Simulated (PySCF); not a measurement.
PySCF input file for C2H3N, SMILES [N+](C)#[C-], CAM-B3LYP/def2-TZVPD. Geometry: PBE0-D3(BJ)/def2-TZVP.

```python
import numpy as np
from pyscf import gto, scf, dft, lo
from pyscf.data import radii
from pyscf.prop.polarizability import rks as pol

mol = gto.M(
    atom='''
    C    -0.00000000   -0.00000000   -1.09976102
    N     0.00000000    0.00000000    0.30965673
    C    -0.00000000   -0.00000000    1.47376722
    H    -0.88839027    0.51291236   -1.47054477
    H     0.88839027    0.51291236   -1.47054476
    H     0.00000000   -1.02582472   -1.47054476
    ''',
    basis='def2-TZVPD',
    charge=0,
    spin=0,
    symmetry=True,
    max_memory=1600,
    verbose=4,
)
mf = dft.RKS(mol, xc='cam-b3lyp').density_fit(auxbasis='def2-universal-jkfit')
mf.grids.level = 3
mf.conv_tol = 1e-10
mf.max_cycle = 100
mf.kernel()
mf.analyze()

# [left out here: the lines that compute and print the populations, bond orders and multipoles]
```

Log of the run:

```
PySCF version 2.14.0

[INPUT] verbose = 4
[INPUT] num. atoms = 6
[INPUT] num. electrons = 22
[INPUT] charge = 0
[INPUT] spin (= nelec alpha-beta = 2S) = 0
[INPUT] symmetry True subgroup None
[INPUT] Mole.unit = angstrom
[INPUT] Symbol           X                Y                Z      unit          X                Y                Z       unit  Magmom
[INPUT]  1 C      0.000000000000   0.000000000000  -1.099761020000 AA    0.000000000000   0.000000000000  -2.078247130272 Bohr   0.0
[INPUT]  2 N      0.000000000000   0.000000000000   0.309656730000 AA    0.000000000000   0.000000000000   0.585166412328 Bohr   0.0
[INPUT]  3 C      0.000000000000   0.000000000000   1.473767220000 AA    0.000000000000   0.000000000000   2.785016417162 Bohr   0.0
[INPUT]  4 H     -0.888390270000   0.512912360000  -1.470544770000 AA   -1.678814302028   0.969263886304  -2.778926869212 Bohr   0.0
[INPUT]  5 H      0.888390270000   0.512912360000  -1.470544760000 AA    1.678814302028   0.969263886304  -2.778926850314 Bohr   0.0
[INPUT]  6 H      0.000000000000  -1.025824720000  -1.470544760000 AA    0.000000000000  -1.938527772609  -2.778926850314 Bohr   0.0

nuclear repulsion = 60.3535174643555
point group symmetry = C3v, use subgroup Cs
symmetry origin: [0.00000000e+00 0.00000000e+00 1.71793283e-09]
symmetry axis x: [ 8.66025403e-01  5.00000001e-01 -1.98272791e-10]
symmetry axis y: [ 3.43418514e-10 -1.98272731e-10  1.00000000e+00]
symmetry axis z: [ 5.00000001e-01 -8.66025403e-01 -3.43418479e-10]
num. orbitals of irrep A' = 91
num. orbitals of irrep A" = 47
number of shells = 54
number of NR pGTOs = 189
number of NR cGTOs = 138
basis = def2-TZVPD
ecp = {}


[settings echo left out]
init E= -132.952416076481
HOMO (A') = -0.35462631082524  LUMO (A') = -0.00559200525350066  gap/eV = 9.49771
cycle= 1 E= -132.690278401271  delta_E= 0.262  |g|= 0.195  |ddm|= 1.85
HOMO (A') = -0.341433163028334  LUMO (A') = 0.0170099110793061  gap/eV = 9.75373
[...]
MO #46 (A' #32), energy= 0.50879450429538 occ= 0
MO #47 (A' #33), energy= 0.556658499751705 occ= 0
MO #48 (A" #15), energy= 0.556660737487184 occ= 0
MO #49 (A' #34), energy= 0.600240156640524 occ= 0
MO #50 (A' #35), energy= 0.688812319253852 occ= 0
MO #51 (A" #16), energy= 0.688812910234637 occ= 0
MO #52 (A' #36), energy= 0.707341281757098 occ= 0
MO #53 (A' #37), energy= 0.787247579819866 occ= 0
MO #54 (A" #17), energy= 0.787249343682349 occ= 0
MO #55 (A" #18), energy= 0.793880304400105 occ= 0
MO #56 (A' #38), energy= 0.793881807297697 occ= 0
MO #57 (A' #39), energy= 0.805942095774004 occ= 0
MO #58 (A' #40), energy= 0.902310178904703 occ= 0
MO #59 (A' #41), energy= 0.92868719340481 occ= 0
MO #60 (A' #42), energy= 0.995572208241597 occ= 0
MO #61 (A" #19), energy= 0.995573536519118 occ= 0
MO #62 (A' #43), energy= 1.07664629464426 occ= 0
MO #63 (A" #20), energy= 1.07664708939258 occ= 0
MO #64 (A' #44), energy= 1.08827391995241 occ= 0
MO #65 (A' #45), energy= 1.09798018360736 occ= 0
MO #66 (A" #21), energy= 1.09798074063131 occ= 0
MO #67 (A' #46), energy= 1.17923853527514 occ= 0
MO #68 (A" #22), energy= 1.17923923797457 occ= 0
MO #69 (A' #47), energy= 1.27539358322644 occ= 0
MO #70 (A' #48), energy= 1.41078110287014 occ= 0
MO #71 (A" #23), energy= 1.45671389617344 occ= 0
MO #72 (A' #49), energy= 1.45671394513308 occ= 0
MO #73 (A" #24), energy= 1.63780379023766 occ= 0
MO #74 (A' #50), energy= 1.67509705765753 occ= 0
MO #75 (A" #25), energy= 1.67509742160427 occ= 0
MO #76 (A' #51), energy= 1.68018724829892 occ= 0
MO #77 (A' #52), energy= 1.74534965288559 occ= 0
MO #78 (A' #53), energy= 1.75311690218501 occ= 0
MO #79 (A" #26), energy= 1.75311773669504 occ= 0
MO #80 (A' #54), energy= 1.89794397106259 occ= 0
MO #81 (A" #27), energy= 1.90866372827335 occ= 0
MO #82 (A' #55), energy= 1.9086643551147 occ= 0
MO #83 (A' #56), energy= 2.11104839461765 occ= 0
MO #84 (A" #28), energy= 2.17547390269693 occ= 0
MO #85 (A' #57), energy= 2.17547433366459 occ= 0
MO #86 (A' #58), energy= 2.26531879866434 occ= 0
MO #87 (A' #59), energy= 2.41666311505 occ= 0
MO #88 (A' #60), energy= 2.42677962776122 occ= 0
MO #89 (A" #29), energy= 2.42678062077768 occ= 0
MO #90 (A' #61), energy= 2.48824452680069 occ= 0
MO #91 (A" #30), energy= 2.48824598678216 occ= 0
MO #92 (A' #62), energy= 2.52308795709227 occ= 0
MO #93 (A' #63), energy= 2.60928176959469 occ= 0
MO #94 (A" #31), energy= 2.60928251955805 occ= 0
MO #95 (A' #64), energy= 2.6982450345139 occ= 0
MO #96 (A" #32), energy= 2.69824530394904 occ= 0
MO #97 (A" #33), energy= 2.75716936701304 occ= 0
MO #98 (A' #65), energy= 2.75949239610875 occ= 0
MO #99 (A' #66), energy= 2.83693852290343 occ= 0
MO #100 (A' #67), energy= 2.95486764302664 occ= 0
MO #101 (A" #34), energy= 2.95486767032197 occ= 0
MO #102 (A' #68), energy= 3.16578728608845 occ= 0
MO #103 (A" #35), energy= 3.16578843742017 occ= 0
MO #104 (A' #69), energy= 3.19590730659957 occ= 0
MO #105 (A' #70), energy= 3.24192221542905 occ= 0
MO #106 (A' #71), energy= 3.2779143993621 occ= 0
MO #107 (A" #36), energy= 3.27791445601319 occ= 0
MO #108 (A' #72), energy= 3.30006989960795 occ= 0
MO #109 (A" #37), energy= 3.30007027386489 occ= 0
MO #110 (A" #38), energy= 3.34665280087229 occ= 0
MO #111 (A' #73), energy= 3.46422452728888 occ= 0
MO #112 (A" #39), energy= 3.46422481060626 occ= 0
MO #113 (A' #74), energy= 3.61191414880059 occ= 0
MO #114 (A" #40), energy= 3.67103061336037 occ= 0
MO #115 (A' #75), energy= 3.67103111052402 occ= 0
MO #116 (A' #76), energy= 3.96117074596121 occ= 0
MO #117 (A" #41), energy= 4.02135424876699 occ= 0
MO #118 (A' #77), energy= 4.09468956902215 occ= 0
MO #119 (A' #78), energy= 4.18241341588494 occ= 0
MO #120 (A" #42), energy= 4.18241386647837 occ= 0
MO #121 (A' #79), energy= 4.2245627715272 occ= 0
MO #122 (A' #80), energy= 4.29660102134529 occ= 0
MO #123 (A" #43), energy= 4.29660125299821 occ= 0
MO #124 (A' #81), energy= 4.50730006158845 occ= 0
MO #125 (A' #82), energy= 4.7341685776585 occ= 0
MO #126 (A" #44), energy= 4.79077388857655 occ= 0
MO #127 (A' #83), energy= 4.79077560337418 occ= 0
MO #128 (A' #84), energy= 4.79652202025721 occ= 0
MO #129 (A" #45), energy= 4.79652205923691 occ= 0
MO #130 (A' #85), energy= 5.14835467543101 occ= 0
MO #131 (A" #46), energy= 5.14835537455301 occ= 0
MO #132 (A" #47), energy= 5.89460664814536 occ= 0
MO #133 (A' #86), energy= 5.89460672515407 occ= 0
MO #134 (A' #87), energy= 6.13466163960952 occ= 0
MO #135 (A' #88), energy= 6.5166704782161 occ= 0
MO #136 (A' #89), energy= 22.3506305415222 occ= 0
MO #137 (A' #90), energy= 22.5894608893805 occ= 0
MO #138 (A' #91), energy= 32.9620189148559 occ= 0
 ** Mulliken pop on meta-lowdin orthogonal AOs  **
 ** Mulliken pop  **
pop of  0 C 1s            1.99988
pop of  0 C 2s            1.00302
pop of  0 C 3s            0.00290
pop of  0 C 4s            0.00203
pop of  0 C 5s            0.00045
pop of  0 C 6s            0.00020
pop of  0 C 2px           1.16327
pop of  0 C 2py           1.16327
pop of  0 C 2pz           0.86794
pop of  0 C 3px           0.00242
pop of  0 C 3py           0.00242
pop of  0 C 3pz           0.00445
pop of  0 C 4px           0.00005
pop of  0 C 4py           0.00005
pop of  0 C 4pz           0.00268
pop of  0 C 3dxy          0.00119
pop of  0 C 3dyz          0.00135
pop of  0 C 3dz^2         0.00261
pop of  0 C 3dxz          0.00135
pop of  0 C 3dx2-y2       0.00119
pop of  0 C 4dxy          0.00026
pop of  0 C 4dyz          0.00000
pop of  0 C 4dz^2         0.00044
pop of  0 C 4dxz          0.00000
pop of  0 C 4dx2-y2       0.00026
pop of  0 C 5dxy          0.00012
pop of  0 C 5dyz          0.00016
pop of  0 C 5dz^2         0.00124
pop of  0 C 5dxz          0.00016
pop of  0 C 5dx2-y2       0.00012
pop of  0 C 4f-3          0.00110
pop of  0 C 4f-2          0.00004
pop of  0 C 4f-1          0.00003
pop of  0 C 4f+0          0.00125
pop of  0 C 4f+1          0.00003
pop of  0 C 4f+2          0.00004
pop of  0 C 4f+3          0.00000
pop of  1 N 1s            1.99991
pop of  1 N 2s            1.15947
pop of  1 N 3s            0.00762
pop of  1 N 4s            0.00141
pop of  1 N 5s            0.00117
pop of  1 N 6s            0.00037
pop of  1 N 2px           1.33889
pop of  1 N 2py           1.33889
pop of  1 N 2pz           1.20483
pop of  1 N 3px           0.00179
pop of  1 N 3py           0.00179
pop of  1 N 3pz           0.00395
pop of  1 N 4px           0.00011
pop of  1 N 4py           0.00011
pop of  1 N 4pz           0.00059
pop of  1 N 3dxy          0.00003
pop of  1 N 3dyz          0.00066
pop of  1 N 3dz^2         0.00590
pop of  1 N 3dxz          0.00066
pop of  1 N 3dx2-y2       0.00003
pop of  1 N 4dxy          0.00002
pop of  1 N 4dyz          0.00044
pop of  1 N 4dz^2         0.00039
pop of  1 N 4dxz          0.00044
pop of  1 N 4dx2-y2       0.00002
pop of  1 N 5dxy          0.00000
pop of  1 N 5dyz          0.00032
pop of  1 N 5dz^2         0.00013
pop of  1 N 5dxz          0.00032
pop of  1 N 5dx2-y2       0.00000
pop of  1 N 4f-3          0.00000
pop of  1 N 4f-2          0.00000
pop of  1 N 4f-1          0.00084
pop of  1 N 4f+0          0.00288
pop of  1 N 4f+1          0.00084
pop of  1 N 4f+2          0.00000
pop of  1 N 4f+3          0.00000
pop of  2 C 1s            1.99989
pop of  2 C 2s            1.56338
pop of  2 C 3s            0.01952
pop of  2 C 4s            0.00129
pop of  2 C 5s            0.00019
pop of  2 C 6s            0.00008
pop of  2 C 2px           0.65525
pop of  2 C 2py           0.65525
pop of  2 C 2pz           1.20065
pop of  2 C 3px           0.00117
pop of  2 C 3py           0.00117
pop of  2 C 3pz           0.00589
pop of  2 C 4px           0.00066
pop of  2 C 4py           0.00066
pop of  2 C 4pz           0.00485
pop of  2 C 3dxy          0.00000
pop of  2 C 3dyz          0.00423
pop of  2 C 3dz^2         0.00827
pop of  2 C 3dxz          0.00423
pop of  2 C 3dx2-y2       0.00000
pop of  2 C 4dxy          0.00000
pop of  2 C 4dyz          0.00013
pop of  2 C 4dz^2         0.00040
pop of  2 C 4dxz          0.00013
pop of  2 C 4dx2-y2       0.00000
pop of  2 C 5dxy          0.00000
pop of  2 C 5dyz          0.00034
pop of  2 C 5dz^2         0.00041
pop of  2 C 5dxz          0.00034
pop of  2 C 5dx2-y2       0.00000
pop of  2 C 4f-3          0.00000
pop of  2 C 4f-2          0.00000
pop of  2 C 4f-1          0.00001
pop of  2 C 4f+0          0.00063
pop of  2 C 4f+1          0.00001
pop of  2 C 4f+2          0.00000
pop of  2 C 4f+3          0.00000
pop of  3 H 1s            0.84527
pop of  3 H 2s            0.00427
pop of  3 H 3s            0.00277
pop of  3 H 2px           0.00082
pop of  3 H 2py           0.00040
pop of  3 H 2pz           0.00069
pop of  3 H 3px           0.00030
pop of  3 H 3py           0.00057
pop of  3 H 3pz           0.00095
pop of  4 H 1s            0.84527
pop of  4 H 2s            0.00427
pop of  4 H 3s            0.00277
pop of  4 H 2px           0.00082
pop of  4 H 2py           0.00040
pop of  4 H 2pz           0.00069
pop of  4 H 3px           0.00030
pop of  4 H 3py           0.00057
pop of  4 H 3pz           0.00095
pop of  5 H 1s            0.84527
pop of  5 H 2s            0.00427
pop of  5 H 3s            0.00277
pop of  5 H 2px           0.00020
pop of  5 H 2py           0.00103
pop of  5 H 2pz           0.00069
pop of  5 H 3px           0.00070
pop of  5 H 3py           0.00017
pop of  5 H 3pz           0.00095
 [note: PySCF takes these on meta-Lowdin orbitals]
 ** Mulliken atomic charges  **
charge of    0C =     -0.22800
charge of    1N =     -0.07485
charge of    2C =     -0.12902
charge of    3H =      0.14396
charge of    4H =      0.14395
charge of    5H =      0.14396
Dipole moment(X, Y, Z, Debye):  0.00000,  0.00000, -3.85965
Mulliken charges [-0.6025  0.0715 -0.2878  0.2729  0.2729  0.2729] spin [0. 0. 0. 0. 0. 0.]
lowdin charges [-0.1214 -0.1406 -0.008   0.09    0.09    0.09  ] spin [0. 0. 0. 0. 0. 0.]
meta_lowdin charges [-0.228  -0.0748 -0.129   0.144   0.144   0.144 ] spin [0. 0. 0. 0. 0. 0.]
IAO charges [-0.313  -0.118  -0.0963  0.1758  0.1758  0.1758] spin [0. 0. 0. 0. 0. 0.]
bond order C1-N2: Mayer 0.782, Wiberg (Lowdin) 1.641
bond order C1-C3: Mayer 0.004, Wiberg (Lowdin) 0.442
bond order N2-C3: Mayer 2.546, Wiberg (Lowdin) 3.195
bond order C1-H4: Mayer 0.929, Wiberg (Lowdin) 0.861
bond order N2-H4: Mayer 0.011, Wiberg (Lowdin) 0.185
bond order C1-H5: Mayer 0.929, Wiberg (Lowdin) 0.861
bond order N2-H5: Mayer 0.011, Wiberg (Lowdin) 0.185
bond order H4-H5: Mayer 0.004, Wiberg (Lowdin) 0.109
bond order C1-H6: Mayer 0.929, Wiberg (Lowdin) 0.861
bond order N2-H6: Mayer 0.011, Wiberg (Lowdin) 0.185
bond order H4-H6: Mayer 0.004, Wiberg (Lowdin) 0.109
bond order H5-H6: Mayer 0.004, Wiberg (Lowdin) 0.109
dipole / D [ 0.      0.     -3.8596] traceless quadrupole (Buckingham) / D A [[ 1.9366 -0.      0.    ]
 [-0.      1.9366  0.    ]
 [ 0.      0.     -3.8732]]
ESP charges [-0.6236  0.4762 -0.4796  0.2091  0.2091  0.2088]
Isotropic polarizability 30.8452779942
Polarizability anisotropy 15.4786293895
```

The run converged.
